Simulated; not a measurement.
Excited configurations of neutral neptunium: one electron is placed in a higher orbital outside [Rn] 5f4 6d1 7s1. The ground configuration is [Rn] 5f4 6d1 7s2. Calculated with a radial shooting solver on a logarithmic mesh with Libxc functionals: Dirac Kohn-Sham, LDA (Slater exchange, Perdew-Wang correlation), spin-unpolarised, spherical densities, point nucleus; open shells fill j = l - 1/2 first. Excitation = E - E(ground); binding = E(ion) - E, where the ion is the core of charge +1; n* = 1/sqrt(2 binding) in atomic units, and the quantum defect is n - n*.

outer orbital  excitation (eV)  binding (eV)     n*  quantum defect  eigenvalue (eV)  <r> (bohr)
6f5/2                    6.037         0.933  3.818           2.182           -0.429       16.69
7p1/2                    2.805         4.166  1.807           5.193           -2.166       5.143
7d3/2                    5.456         1.515  2.997           4.003           -0.729       11.30

Estimate the row for 7f5/2.

Answer. excitation (eV) 6.313; binding (eV) 0.658; n* 4.548; quantum defect 2.452; eigenvalue (eV) -0.372; <r> (bohr) 28.02. The Delta-SCF ionisation energy is 6.971 eV (NIST Atomic Spectra Database: 6.266 eV, measured). Self-interaction in the functional shifts the binding energies and quantum defects, so they are the method's values and not measured ones. Spin polarisation and multiplet splitting are left out, so open shells lie too high by an amount that depends on their filling.

Beside tabulated values, note that spin-unpolarised runs miss the spin-polarisation part of the exchange energy of open shells.

Timing: 6 timed runs behind this needed 0.23 to 0.25 s of wall time each (median 0.24 s), on one thread (processor not recorded).
